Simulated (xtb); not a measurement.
C₅H₇O (SMILES O=C1[CH]CCC1), doublet, at a GFN2-xTB geometry. Base run: xtb with GFN2-xTB.

xtb was given this input:
```
$ xtb mol.xyz --gfn 2 --chrg 0 --uhf 1 --json

# file mol.xyz
13

O     -1.82573338    -0.64971205     0.89879988
C     -0.77375909    -0.31313800     0.37082882
C      0.47307306    -0.99544363     0.42351030
C      1.51669687    -0.29946568    -0.34396356
C      0.93352357     1.09690470    -0.61562325
C     -0.58130129     0.92105097    -0.50503971
H      0.62167536    -1.93475276     0.92596102
H      2.47468566    -0.27317861     0.18213016
H      1.70193143    -0.83356765    -1.28581745
H      1.28222283     1.78856572     0.15238514
H      1.23813668     1.48806895    -1.58492652
H     -1.03318178     0.71800635    -1.47861491
H     -1.08900190     1.78510426    -0.07979190
```

Variants of this job, named by their change:

| change | ΔE vs base (kcal/mol) | SCF cycles | dipole (D) |
|---|---|---|---|
| base | 0.000 | 11 | 4.66 |
| charge = -1; multiplicity = 1 | -144.4 | 11 | - |
| charge = 0; multiplicity = 6 | 454.4 | 13 | 4.75 |
| charge = 0; multiplicity = 4 | 130.0 | 11 | 4.15 |
| charge = 1; multiplicity = 1 | 305.3 | 21 | - |
| charge = 1; multiplicity = 3 | 322.4 | 11 | - |
| charge = 2; multiplicity = 2 | 763.0 | 14 | - |

All states are at the same geometry, so the differences are vertical. In GFN-xTB differences between charges lack an empirical shift and aren't ionisation energies, and spin states lack spin polarisation.
